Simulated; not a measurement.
Species: As II. Configuration: [Ar] 3d10 4s2 4p2.

Calculated with a radial shooting solver on a logarithmic mesh with Libxc functionals: Dirac Kohn-Sham, LDA (Slater exchange, VWN5 correlation), spin-unpolarised, spherical densities, finite nucleus; open shells fill j = l - 1/2 first; Fermi nuclear charge, rms radius 4.0968 fm.

Energy parts (eV):
total: -61430.994
kinetic: 62794.188
electron-nucleus: -148074.302
Hartree: 26035.407
exchange-correlation: -2186.286

Orbitals (lengths in bohr, moments of r in powers of bohr; <r^-3> diverges for s and p1/2; r(max) is where P^2 peaks):
| orbital | occ. | eigenvalue (eV) | <r^-3> | r(max) | small-component weight |
|---|---|---|---|---|---|
| 1s1/2 | 2 | -11704.62 | - | 0.02978 | 1.42e-02 |
| 2s1/2 | 2 | -1493.338 | - | 0.1704 | 2.77e-03 |
| 2p1/2 | 2 | -1336.642 | - | 0.1342 | 2.77e-03 |
| 2p3/2 | 4 | -1300.153 | 1063 | 0.1373 | 2.71e-03 |
| 3s1/2 | 2 | -199.0601 | - | 0.5223 | 6.48e-04 |
| 3p1/2 | 2 | -146.3996 | - | 0.5153 | 5.99e-04 |
| 3p3/2 | 4 | -141.3632 | 147.8 | 0.5239 | 5.82e-04 |
| 3d3/2 | 4 | -50.9294 | 17.33 | 0.4734 | 4.56e-04 |
| 3d5/2 | 6 | -50.1981 | 16.81 | 0.4762 | 4.52e-04 |
| 4s1/2 | 2 | -23.4926 | - | 1.588 | 8.73e-05 |
| 4p1/2 | 2 | -13.6836 | - | 1.871 | 5.91e-05 |
| 4p3/2 | 0 | -13.3396 | 10.15 | 1.905 | 5.73e-05 |
| 4d3/2 | 0 | -3.2648 | 0.3012 | 3.657 | 1.50e-05 |
| 4d5/2 | 0 | -3.2527 | 0.2950 | 3.672 | 1.50e-05 |
| 4f5/2 | 0 | -0.8973 | 0.0007043 | 14.17 | 1.14e-06 |
| 4f7/2 | 0 | -0.8973 | 0.0007042 | 14.17 | 1.14e-06 |
| 5s1/2 | 0 | -4.9073 | - | 4.551 | 1.62e-05 |
| 5p1/2 | 0 | -3.0292 | - | 5.849 | 1.05e-05 |
| 5p3/2 | 0 | -2.9800 | 1.457 | 5.932 | 1.03e-05 |

The highest occupied level is 4p1/2 at -13.684 eV. The electron density at the nucleus is 3.539e+04 e/bohr^3. For comparison, the ionisation energy in NIST's Atomic Spectra Database is 18.589 eV (measured). In exact Kohn-Sham theory the highest level is minus the ionisation energy, but local and semilocal functionals leave it too shallow, through self-interaction and a potential that decays too fast; potentials with the right tail come closer. Summed over all electrons, <r^2> = 29.75 bohr^2, which gives a Langevin (diamagnetic) susceptibility term of -23.6 x 10^-6 cm^3/mol.

Beside tabulated values, note that spin-unpolarised runs miss the spin-polarisation part of the exchange energy of open shells.

Time and hardware: the calculation behind this took 0.15 s of wall time on one thread (processor not recorded).
